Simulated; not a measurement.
Bk87+, 10 electrons, occupied as [Ne] (the NIST ground configuration).

All-electron calculation, scalar-relativistic Kohn-Sham, r2SCAN, spin-unpolarised, spherical densities, finite nucleus; meta-GGA in the generalised Kohn-Sham scheme; Fermi nuclear charge, rms radius 5.82 fm (estimated from 0.836 A^(1/3) + 0.57 fm). Program: a radial shooting solver on a logarithmic mesh with Libxc functionals.

Energy parts (hartree):
part                       energy
total                 -20487.8299
kinetic                26359.5806
electron-nucleus      -47791.3591
Hartree                 1142.0173
exchange-correlation    -198.0687

Orbitals (lengths in bohr, moments of r in powers of bohr):
orbital  occ.  eigenvalue (hartree)  <1/r>       <r^4>
1s          2             -5203.645  135.4   1.464e-07
2s          2             -1254.936  32.39  0.00001834
2p          6             -1083.852  26.24  0.00001715
3s          0             -514.1968  12.91   0.0004942
3p          0             -464.9365  11.16   0.0005568
3d          0             -436.1196  10.31   0.0003697

The highest occupied level is 2p at -29493 eV. The electron density at the nucleus is 1.014e+07 e/bohr^3 (large components only). Summed over all electrons, <r^2> = 0.02462 bohr^2, which gives a Langevin (diamagnetic) susceptibility term of -0.0195 x 10^-6 cm^3/mol. For comparison, the ionisation energy in NIST's Atomic Spectra Database is 28380 eV (theoretical). In exact Kohn-Sham theory the highest level is minus the ionisation energy, but local and semilocal functionals leave it too shallow, through self-interaction and a potential that decays too fast; potentials with the right tail come closer. The density falls to 0.001 e/bohr^3 at r = 0.24 bohr.

Beside tabulated values, note that scalar-relativistic runs lack spin-orbit coupling.

Cost: the run behind this took 0.06 s of wall time on one thread (processor not recorded).
